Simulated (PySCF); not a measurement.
Deuteron quadrupole couplings in `CC(C)(C)[SiH2]CN`

C5H15NSi.
Cartesian coordinates in Å at the PBE0-D3(BJ)/def2-SVP level; atoms count from 1:
```xyz
22
C5H15NSi angstrom
C     -1.1589    0.6886    1.1158
C     -0.8845   -0.1253   -0.1515
C     -0.7034    0.8218   -1.3425
C     -2.0431   -1.0889   -0.4204
Si     0.7098   -1.1400    0.1011
C      2.1334   -0.1034    0.8068
N      2.4091    1.0799    0.0068
H     -2.1025    1.2534    1.0110
H     -1.2591    0.0468    2.0071
H     -0.3563    1.4188    1.3040
H     -0.5272    0.2671   -2.2786
H     -1.6142    1.4308   -1.4865
H      0.1460    1.5025   -1.1798
H     -2.2197   -1.7686    0.4288
H     -1.8625   -1.7086   -1.3143
H     -2.9781   -0.5267   -0.5949
H      1.1283   -1.7405   -1.2104
H      0.4582   -2.2601    1.0669
H      3.0034   -0.7741    0.9804
H      1.8016    0.2124    1.8120
H      3.1634    1.6303    0.4126
H      2.7173    0.8188   -0.9279
```

Level: PBE0/pcSseg-1 (PySCF, non-relativistic); Q(2H) = 0.00286 b; rigid geometry, the same for H and D, with no vibrational averaging.

Problem. Rank these positions by the coupling χzz of a deuteron there, largest first.
A. H19 (methylene hydrogen)
B. H16 (methyl hydrogen)
C. H21 (N–H hydrogen)
D. H17 (Si–H hydrogen)

Solution. C (262 kHz), B (192 kHz), A (184 kHz), D (93 kHz).

Problem. Tabulate Vzz, the asymmetry η and χzz = 234.96 MHz × Q × Vzz for every hydrogen position.

Solution. 
| atom | bonded to | bond length (Å) | Vzz (au) | η | χzz (kHz) |
| --- | --- | --- | --- | --- | --- |
| H8 | C1 | 1.105 | 0.2869 | 0.02 | 193 |
| H9 | C1 | 1.103 | 0.2894 | 0.02 | 194 |
| H10 | C1 | 1.101 | 0.2885 | 0.01 | 194 |
| H11 | C3 | 1.102 | 0.2906 | 0.02 | 195 |
| H12 | C3 | 1.105 | 0.2869 | 0.03 | 193 |
| H13 | C3 | 1.101 | 0.2814 | 0.00 | 189 |
| H14 | C4 | 1.102 | 0.2901 | 0.02 | 195 |
| H15 | C4 | 1.103 | 0.2893 | 0.02 | 194 |
| H16 | C4 | 1.105 | 0.2862 | 0.02 | 192 |
| H17 | Si5 | 1.502 | 0.1379 | 0.01 | 93 |
| H18 | Si5 | 1.500 | 0.1386 | 0.02 | 93 |
| H19 | C6 | 1.112 | 0.2733 | 0.07 | 184 |
| H20 | C6 | 1.105 | 0.2843 | 0.07 | 191 |
| H21 | N7 | 1.018 | 0.3902 | 0.16 | 262 |
| H22 | N7 | 1.018 | 0.3882 | 0.17 | 261 |

Problem. Average by the element that carries the hydrogen.

Solution. on C: 192 kHz over 11 positions, mean bond length 1.104 Å; on Si: 93 kHz over 2 positions, mean bond length 1.501 Å; on N: 262 kHz over 2 positions, mean bond length 1.018 Å.

Problem. How does χzz go with the bond length over the 11 C–H bonds?

Solution. A straight-line fit has a slope of -8.1 kHz for each 0.01 Å, with a correlation coefficient of -0.75, over lengths from 1.101 to 1.112 Å.

Problem. A static deuteron (I = 1) shows a doublet split by (3/2)χ, (3/4)χ(1 + η) and (3/4)χ(1 − η) with the field along z, y and x of the gradient. What are these for H15?

Solution. With |χ| = 194.4 kHz and η = 0.023: 292, 149 and 143 kHz, to first order and without motion.

Isolated species at its PBE0-D3(BJ)/def2-SVP geometry (one conformer only). The small basis limits the accuracy of the gradients.

The run behind these numbers computed NMR shieldings as well. The run took 62 s on one thread, Arm Neoverse N1 (aarch64), shared host, and the process peaked at 0.95 GiB of memory.
